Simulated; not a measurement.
Q: All-electron atom: Fl in [Rn] 5f13.5 6d10 7s2 7p2.5 (fractional occupations, a model configuration). All-electron calculation, non-relativistic Kohn-Sham, PBE, spin-polarised, spherical densities, point nucleus; open shells are filled with parallel spins first (spin-orbit coupling, left out, can overturn this in heavy ions); relativity is left out, which matters for an element this heavy. Program: a radial shooting solver on a logarithmic mesh with Libxc functionals. Some entries of the table are withheld. Estimate them.

orbital  occ.  eigenvalue (Ry)  <r^2> (bohr^2)
1s up       1        -11525.06       0.0002343
1s down     1        -11525.06       0.0002343
2s up       1        -2089.257        0.003542
2s down     1        -2089.255        0.003542
2p up       3        -2035.463        0.002586
2p down     3        -2035.462        0.002586
3s up       1        -567.2482         0.02067
3s down     1        -567.2326         0.02067
3p up       3        -539.6694         0.01866
3p down     3        -539.6547         0.01866
3d up       5        -488.0940         0.01385
3d down     5        -488.0826         0.01385
4s up       1        -162.4772         0.08636
4s down     1        -162.4701         0.08635
4p up       3        -148.8036         0.08491
4p down     3        -148.7962         0.08490
4d up       5        -123.0734         0.08026
4d down     5        -123.0652         0.08025
4f up       7        -86.77439         0.06775
4f down     7        -86.76243         0.06775
5s up       1        -41.19051          0.3231
5s down     1        -41.15331          0.3231
5p up       3        -35.12814          0.3383
5p down     3        -35.09084          0.3382
5d up       5        -24.06426          0.3751
5d down     5        -24.02695          0.3751
5f up       7         -9.75393          0.4760
5f down   6.5         -9.71771          0.4763
6s up       1         -7.34431           1.353
6s down     1         -7.32814           1.354
6p up       3         -5.24570             (1)
6p down     3         -5.23127             (2)
6d up       5         -1.87343           2.433
6d down     5         -1.85452           2.399
7s up       1         -0.71864           8.972
7s down     1         -0.62554           8.869
7p up     2.5         -0.33353             (3)
7p down     0         -0.23473             (4)

A: 
(1) 6p up <r^2> (bohr^2): 1.568
(2) 6p down <r^2> (bohr^2): 1.567
(3) 7p up <r^2> (bohr^2): 13.89
(4) 7p down <r^2> (bohr^2): 14.56

Cost: the calculation behind this took 0.29 s of wall time on one thread (processor not recorded).
